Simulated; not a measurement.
Exchange energies: the exact (Fock) value of the Kohn-Sham orbitals and density-functional approximations, in hartree. Species: La3+ [Xe]; Gd3+ [Xe] 4f7; Ca [Ar] 4s2; Og [Rn] 5f14 6d10 7s2 7p6; Al3+ [Ne]. Method: non-relativistic Kohn-Sham, LDA (Slater exchange, Perdew-Wang correlation), spin-polarised, spherical densities, point nucleus; computed with a radial shooting solver on a logarithmic mesh with Libxc functionals. Every spin shell is full or empty, so the densities are truly spherical. Functionals are evaluated on that one density, not self-consistently.

functional      La3+      Gd3+        Ca        Og      Al3+
exact       -193.636  -235.689  -35.1351  -645.651  -17.3661
LDA          -184.69   -225.78   -32.559   -624.88   -15.872
PBEsol       -189.44   -231.17   -33.999   -635.54   -16.717
PW86         -193.15   -235.24   -35.300   -642.17   -17.455
OPTX         -196.27   -239.64   -35.194   -660.45   -17.367
G96          -194.35   -236.93   -35.186   -648.55   -17.387
EV93         -192.89   -234.93   -35.451   -641.56   -17.637
revTPSS      -191.83   -233.76   -34.946   -639.86   -17.312
Tao-Mo       -192.03   -233.97   -35.059   -640.20   -17.361
TASK         -189.42   -231.05   -34.055   -635.31   -16.937
MVS          -193.73   -236.00   -35.061   -645.49   -17.348

Timing: 5 timed runs behind this needed 0.09 to 0.34 s of wall time each (median 0.22 s), on one thread (processor not recorded).
